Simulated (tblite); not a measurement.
Record of a relaxation.

C4H9FGe.
SMILES with atom numbers: `[F:1][C@@H:2]1[CH2:3][CH2:4][CH2:5][GeH2:6]1` (hydrogens: H7 on C2; H8, H9 on C3; H10, H11 on C4; H12, H13 on C5; H14, H15 on Ge6)

Computed with GFN2-xTB (tblite), gas phase: L-BFGS steps from a force-field or distance-geometry start until the largest atomic force falls under 0.01 eV/Å. 6 of its 47 geometries are shown.

Step 0: E = -538.4804 eV, largest atomic force 1.951 eV/Å
```
atom  x, y, z in Å  |  force x, y, z in eV/Å
F1     -1.403    1.569    1.007   -0.253   0.212  -0.073
C2     -0.720    1.221   -0.143   -0.400  -0.033  -0.707
C3     -1.144   -0.172   -0.606   -0.753   0.069  -0.590
C4     -0.380   -1.241    0.154   -0.307  -0.886   0.868
C5      1.103   -0.889    0.206    0.465  -0.832  -0.098
Ge6     1.152    1.037    0.290    1.583   0.951   0.628
H7     -0.870    1.984   -0.926   -0.579  -0.150   0.427
H8     -0.922   -0.264   -1.690   -0.094   0.103   0.485
H9     -2.243   -0.304   -0.468    0.658   0.105  -0.132
H10    -0.774   -1.302    1.207    0.258   0.074  -0.895
H11    -0.526   -2.244   -0.317   -0.015   0.658   0.351
H12     1.603   -1.345    1.081   -0.185  -0.098  -0.599
H13     1.598   -1.216   -0.727   -0.088  -0.103   0.500
H14     2.066    1.628   -0.820   -0.267  -0.046   0.589
H15     1.456    1.547    1.730   -0.023  -0.022  -0.755
```

Step 9: E = -538.7278 eV, largest atomic force 0.155 eV/Å
```
atom  x, y, z in Å  |  force x, y, z in eV/Å
F1     -1.429    1.581    0.985    0.014  -0.081   0.064
C2     -0.730    1.225   -0.165   -0.032  -0.072   0.005
C3     -1.140   -0.169   -0.619   -0.004  -0.087   0.022
C4     -0.380   -1.245    0.169   -0.014   0.015  -0.033
C5      1.122   -0.933    0.202   -0.069   0.025  -0.014
Ge6     1.198    1.044    0.308    0.131   0.078   0.028
H7     -1.008    1.978   -0.904    0.047   0.036  -0.053
H8     -0.913   -0.263   -1.684    0.046   0.026   0.028
H9     -2.215   -0.295   -0.484   -0.038  -0.037  -0.038
H10    -0.773   -1.275    1.187    0.040   0.059  -0.006
H11    -0.551   -2.223   -0.285   -0.054  -0.014   0.037
H12     1.606   -1.442    1.034   -0.018   0.012   0.007
H13     1.609   -1.279   -0.710   -0.050   0.019  -0.040
H14     2.098    1.685   -0.719    0.019   0.011   0.066
H15     1.501    1.619    1.664   -0.017   0.010  -0.075
```

Step 18: E = -538.7406 eV, largest atomic force 0.112 eV/Å
```
atom  x, y, z in Å  |  force x, y, z in eV/Å
F1     -1.414    1.535    1.004   -0.011  -0.019   0.056
C2     -0.729    1.208   -0.162   -0.029   0.023  -0.006
C3     -1.140   -0.179   -0.631    0.021  -0.044   0.016
C4     -0.391   -1.240    0.178    0.030   0.003  -0.013
C5      1.109   -0.934    0.187    0.020   0.040   0.018
Ge6     1.205    1.046    0.302    0.077   0.020   0.025
H7     -1.007    1.972   -0.887   -0.042   0.086  -0.058
H8     -0.884   -0.265   -1.690    0.033  -0.021   0.005
H9     -2.216   -0.316   -0.522   -0.024   0.034  -0.027
H10    -0.766   -1.232    1.203   -0.016   0.048  -0.014
H11    -0.581   -2.228   -0.243   -0.010  -0.038   0.027
H12     1.597   -1.444    1.014    0.056  -0.034  -0.003
H13     1.580   -1.272   -0.736   -0.026  -0.013  -0.014
H14     2.134    1.709   -0.686   -0.038  -0.038  -0.009
H15     1.498    1.647    1.647   -0.041  -0.046  -0.003
```

Step 28: E = -538.7504 eV, largest atomic force 0.049 eV/Å
```
atom  x, y, z in Å  |  force x, y, z in eV/Å
F1     -1.395    1.478    1.027   -0.029   0.016   0.014
C2     -0.731    1.204   -0.167    0.004   0.026   0.024
C3     -1.125   -0.183   -0.651    0.009   0.007   0.007
C4     -0.396   -1.223    0.200    0.028  -0.009   0.010
C5      1.106   -0.933    0.176    0.039   0.029  -0.009
Ge6     1.206    1.046    0.297    0.016  -0.021   0.003
H7     -1.041    1.989   -0.860   -0.005  -0.007  -0.024
H8     -0.823   -0.279   -1.696    0.003   0.004  -0.007
H9     -2.206   -0.315   -0.583   -0.003  -0.015  -0.016
H10    -0.767   -1.151    1.224    0.004   0.006   0.011
H11    -0.602   -2.230   -0.165   -0.027  -0.017   0.001
H12     1.627   -1.460    0.974   -0.027  -0.001   0.000
H13     1.537   -1.264   -0.770   -0.002  -0.003  -0.011
H14     2.144    1.701   -0.682   -0.012   0.001  -0.006
H15     1.460    1.629    1.655    0.001  -0.016   0.002
```

Step 37: E = -538.7515 eV, largest atomic force 0.022 eV/Å
```
atom  x, y, z in Å  |  force x, y, z in eV/Å
F1     -1.406    1.484    1.026   -0.005  -0.004  -0.005
C2     -0.735    1.205   -0.163    0.009   0.012   0.000
C3     -1.121   -0.183   -0.650   -0.006   0.012  -0.005
C4     -0.394   -1.221    0.203    0.006  -0.005   0.013
C5      1.108   -0.935    0.171    0.018   0.013   0.001
Ge6     1.205    1.044    0.298   -0.010  -0.016  -0.001
H7     -1.043    1.986   -0.862    0.008  -0.001  -0.004
H8     -0.809   -0.274   -1.693    0.004  -0.004  -0.009
H9     -2.202   -0.321   -0.595   -0.013  -0.001   0.002
H10    -0.757   -1.139    1.229   -0.010   0.002   0.015
H11    -0.611   -2.230   -0.152    0.001  -0.010  -0.007
H12     1.627   -1.463    0.969    0.003   0.003  -0.010
H13     1.536   -1.265   -0.777   -0.006  -0.002   0.004
H14     2.136    1.703   -0.685   -0.009   0.007   0.008
H15     1.462    1.616    1.660    0.010  -0.005  -0.002
```

Step 46: E = -538.7518 eV, largest atomic force 0.009 eV/Å
```
atom  x, y, z in Å  |  force x, y, z in eV/Å
F1     -1.415    1.486    1.022    0.000   0.001  -0.005
C2     -0.736    1.206   -0.163    0.008   0.005   0.000
C3     -1.121   -0.183   -0.649   -0.003   0.007  -0.004
C4     -0.394   -1.221    0.205    0.001  -0.004   0.002
C5      1.109   -0.935    0.169    0.006   0.004   0.000
Ge6     1.203    1.043    0.300   -0.002   0.001   0.001
H7     -1.036    1.986   -0.865   -0.002  -0.006   0.002
H8     -0.806   -0.275   -1.692    0.002  -0.004  -0.005
H9     -2.202   -0.322   -0.598   -0.005  -0.001   0.006
H10    -0.757   -1.136    1.232    0.000   0.001   0.004
H11    -0.611   -2.230   -0.147   -0.002  -0.008  -0.002
H12     1.631   -1.463    0.965   -0.003  -0.003  -0.002
H13     1.532   -1.266   -0.780   -0.002   0.003   0.000
H14     2.128    1.711   -0.682    0.003   0.004  -0.004
H15     1.471    1.608    1.662    0.000   0.000   0.008
```

**Question.** Summarise the path.

**Answer.** The energy falls by 0.2713 eV from step 0 to step 46; nine tenths of that is first reached at step 9. It falls at every step. The largest force goes from 1.951 to 0.009 eV/Å. Among the bonds C2–Ge6 changes most, from 1.930 to 2.000 Å; the atoms move by 0.123 Å rms after alignment.

What follows is the cost of the whole relaxation. Hardware: one thread of an Arm Neoverse N1, no GPU, on a shared host. Cost: 0.4 s of wall time.
